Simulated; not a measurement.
Isolated molecules relaxed with PBE0-D4/def2-TZVP; ΔE leaves out vibrations. CCSD(T)/CBS is the MP2 limit (def2-TZVPP, def2-QZVPP) plus CCSD(T) − MP2 in def2-TZVPP, frozen cores. This one scheme is used for every species. DFT in def2-TZVPP. B3LYP here is the variant with VWN-RPA as its local correlation; programs differ in this. For Ge outer-core shells are correlated without core-valence functions, which leaves a few kJ/mol of doubt a bond. Scalar relativity is left out up to krypton. Each species was taken in one conformer, which may not be the lowest.

Consider the germylene formation by 1,1-elimination: `O=C[NH][GeH2][OH]` → `NC=O` + `[OH][GeH]`.

`O=C[NH][GeH2][OH]`:

Z-matrix (Å, degrees):
```
Ge
O 1 1.769
N 1 1.862 2 110.8
H 1 1.540 2 110.5 3 -113.4
H 1 1.521 2 106.1 3 120.8
H 2 0.960 1 113.1 3 56.8
C 3 1.358 1 121.4 2 75.0
H 3 1.008 1 121.8 2 -108.4
O 7 1.207 3 123.9 1 -2.0
H 7 1.107 3 113.8 1 177.9
```

`NC=O`:

Cartesian coordinates in Å:
```
N 0.247 0.370 -0.530
C -0.233 -0.349 0.508
O 0.021 -0.142 1.669
H 0.866 1.143 -0.350
H -0.001 0.148 -1.476
H -0.900 -1.169 0.179
```

`[OH][GeH]`:

Z-matrix (Å, degrees):
```
O
Ge 1 1.791
H 1 0.961 2 111.5
H 2 1.599 1 92.3 3 180.0
```

```csv
level,ΔE (eV)
PBE0-D4,1.28
B3LYP-D4,1.06
BHLYP-D4,1.28
revPBE,0.82
r2SCAN,1.29
LC-ωPBE,1.37
HF/def2-TZVPP,1.22
SCS-MP2/def2-QZVPP,1.37
```

Q: What does CCSD(T)/CBS give? (Best estimate.)

A: The calculation gave: +1.29 eV. The listed levels differ from it by -0.01, -0.23, -0.01, -0.47, 0.00, 0.08, -0.07, 0.08 eV.

Largest T1 diagnostic among the species: 0.016.

From r2SCAN to r2SCAN0 (25 % exact exchange), in def2-TZVPP and without D4, ΔE moves by +0.08 eV. In def2-TZVPP, CCSD(T) changes the Hartree–Fock value by +0.18 eV (the triples alone add +0.02 eV) and MP2 changes it by +0.31 eV. The D4 term adds +0.15 eV with B3LYP and +0.08 eV with PBE0; it sums over pairs of atoms, weighted by their polarisabilities, and B3LYP, whose exchange is more repulsive, gets the larger term.

CCSD(T)/CBS has its own doubt, a few kJ/mol and more with outer-core shells, so smaller differences from it don't rank the levels.

Wall times of runs on species here (4 to 10 atoms): BHLYP-D4/def2-TZVPP single point (3 runs), 0.4 to 1.8 s each; PBE0-D4/def2-TZVPP single point (3 runs), 0.3 to 1.6 s each; B3LYP-D4/def2-TZVPP single point (3 runs), 0.4 to 2.4 s each; CCSD(T)/def2-TZVPP single point (3 runs), 1.8 to 53 s each; PBE0-D4/def2-TZVP relaxation (3 runs), 1.9 to 22 s each; PBE0-D4/def2-TZVP vibrational analysis (3 runs), 7 to 83 s each. They ran on 2 to 4 threads of various AMD EPYC and Intel Xeon processors. The hosts were shared, so the times are rough. The program was a development build.
